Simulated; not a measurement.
Reactions of CH₁₀B₂Si₂, SMILES `B[Si](B)(C)[SiH3]`.

Program: an electronic-structure code. Geometries: PBE0-D4/def2-TZVP. ΔE: electronic, gas phase. CCSD(T)/CBS adds triple-zeta CCSD(T) − MP2 to the extrapolated MP2 energy (def2 sets, frozen cores). This one scheme is used for every species. Functionals use def2-TZVPP. For As, Ge outer-core shells are correlated without core-valence functions, which leaves a few kJ/mol of doubt a bond. Scalar relativity is left out up to krypton. Each species was taken in one conformer, which may not be the lowest. Close contacts that the SMILES don't draw, and that count in the energies: H···B 1.31 Å in `B[Si](B)(C)[SiH3]`.

```csv
reaction,CCSD(T)/CBS(def2) (kJ/mol)
`B[Si](B)(C)[SiH3]` + `[F][GeH]1[CH2][O]1` → `[BH2][GeH]1[CH2][O]1` + `B[Si](C)(F)[SiH3]`,?
`B[Si](B)(C)[SiH3]` → `B[SiH](C)B[SiH3]`,53
`B[Si](B)(C)[SiH3]` + `[AsH3]` → `B[AsH2]` + `B[SiH](C)[SiH3]`,-5
`B[Si](B)(C)[SiH3]` + `C[Si](O)(O)O` → `BO[Si](C)(O)O` + `B[SiH](C)[SiH3]`,?
`B[Si](B)(C)[SiH3]` + `BNCC` → `BN(B)CC` + `B[SiH](C)[SiH3]`,-81
`B[Si](B)(C)[SiH3]` → `BC([SiH3])B[SiH3]`,?
`B[Si](B)(C)[SiH3]` + `C=C[NH][GeH3]` → `B[N]([GeH3])C=C` + `B[SiH](C)[SiH3]`,-131
`B[Si](B)(C)[SiH3]` + `C=NB(O)F` → `B[Si](C)(F)[SiH3]` + `BB(O)N=C`,58
`B[Si](B)(C)[SiH3]` + H₂ → `B[SiH](C)[SiH3]` + BH₃,6
`B[Si](B)(C)[SiH3]` → `B[SiH2]B[SiH2]C`,49
```

Question: Fill in the missing values. (Best estimate.)

Answer: Computed: `B[Si](B)(C)[SiH3]` + `[F][GeH]1[CH2][O]1` → `[BH2][GeH]1[CH2][O]1` + `B[Si](C)(F)[SiH3]`: -69.9 kJ/mol; `B[Si](B)(C)[SiH3]` + `C[Si](O)(O)O` → `BO[Si](C)(O)O` + `B[SiH](C)[SiH3]`: -115.9 kJ/mol; `B[Si](B)(C)[SiH3]` → `BC([SiH3])B[SiH3]`: -36.8 kJ/mol.

Largest T1 diagnostic: 0.018, for `[BH2][GeH]1[CH2][O]1`.

Wall-clock times of runs on species here (2 to 15 atoms): PBE0-D4/def2-TZVPP single point (20 runs), 0.05 to 9 s each on 2 to 4 threads, plus one NVIDIA H100 GPU for 2 of the runs; PBE0-D4/def2-TZVP vibrational analysis (14 runs), 0.15 s to 3.2 min each on 2 to 4 threads. They ran on various AMD EPYC, Arm Neoverse and Intel Xeon processors (where recorded). Some hosts and some GPUs were shared, so the times are rough. The program was a development build.
